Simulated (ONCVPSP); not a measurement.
revPBE ONCV dataset for Eu, scalar-relativistic all-electron reference.

Input for ONCVPSP 4.0.1:

```
# ATOM AND REFERENCE CONFIGURATION
# atsym  z   nc   nv     iexc    psfile
  Eu 63.00    9    5  -102130      upf
#
#   n    l    f
    1    0    2.00
    2    0    2.00
    2    1    6.00
    3    0    2.00
    3    1    6.00
    3    2   10.00
    4    0    2.00
    4    1    6.00
    4    2   10.00
    4    3    7.00
    5    0    2.00
    5    1    6.00
    6    0    1.50
    6    1    0.50
#
# PSEUDOPOTENTIAL AND OPTIMIZATION
# lmax
    3
#
#   l,   rc,      ep,       ncon, nbas, qcut
    0    2.45    0.00    4    7    4.40
    1    2.80    0.00    4    8    6.20
    2    2.40    0.08    5    9    4.30
    3    1.40    0.00    4    9   13.00
#
# LOCAL POTENTIAL
# lloc, lpopt,  rc(5),   dvloc0
    4    5    1.25    0.00
#
# VANDERBILT-KLEINMAN-BYLANDER PROJECTORs
# l, nproj, debl
    0    2    0.80
    1    2    1.00
    2    2    1.40
    3    2    2.70
#
# MODEL CORE CHARGE
# icmod, fcfact, rcfact
    3    3.50    1.75
#
# LOG DERIVATIVE ANALYSIS
# epsh1, epsh2, depsh
   -3.00    5.00    0.02
#
# OUTPUT GRID
# rlmax, drl
    6.00    0.01
#
# TEST CONFIGURATIONS
# ncnf
    4
# nvcnf
#   n    l    f
    5
    4    3    7.00
    5    0    2.00
    5    1    6.00
    6    0    2.00
    6    1    0.00
#
    5
    4    3    7.00
    5    0    2.00
    5    1    6.00
    6    0    1.00
    6    1    0.00
#
    5
    4    3    7.00
    5    0    2.00
    5    1    6.00
    6    0    0.00
    6    1    0.00
#
    6
    4    3    7.00
    5    0    2.00
    5    1    6.00
    6    0    1.50
    6    1    0.00
    5    2    0.50
#
```

Command:

```bash
oncvpsp.x < Eu.dat > Eu.out
```

Resulting log (shortened: citation, most of the input echo, consistency checks and plot data are left out):

```
[... start of the log left out ...]
   2   1       -0.899221       -0.899219     38.58
   3   1       -0.054910       -0.027488     38.58

   3   2       -0.073871       -0.065207     76.54

   4   3       -0.123727       -0.121090    250.29

 Testing for highly-localized positive-energy ghosts
       l    <radius>/rc     E Basis Diag.   E Cutoff

Test configuration 0

   n   l     f        eae           eps        diff
   1   0  2.0000-1777.69598704
   2   0  2.0000 -291.94097125
   2   1  6.0000 -260.07689959
   3   0  2.0000  -64.26316646
   3   1  6.0000  -54.34927645
   3   2 10.0000  -41.10947539
   4   0  2.0000  -12.77871062
   4   1  6.0000   -9.51866556
   4   2 10.0000   -4.97948345
   4   3  7.0000   -0.12373080   -0.12372750    3.30D-06
   5   0  2.0000   -1.66716281   -1.66716227    5.39D-07
   5   1  6.0000   -0.89922112   -0.89922092    2.09D-07
   6   0  1.5000   -0.14520445   -0.14520537   -9.20D-07
   6   1  0.5000   -0.05491085   -0.05491037    4.75D-07

    Total energies and differences
      AE_ref= -1.08443098D+04  AE_tst= -1.08443098D+04  dif=  0.00D+00
      PS_ref= -9.58083596D+01  PS_tst= -9.58083596D+01  dif=  9.63D-11
      PSP excitation error= -9.63D-11

Test configuration 1

sratom123: lschfb convergence ERROR n,l,iter=   4   3   4
```

The run stopped because the all-electron bound-state solver failed for one shell.

The run took about 3.1 s on one core of a shared server CPU.
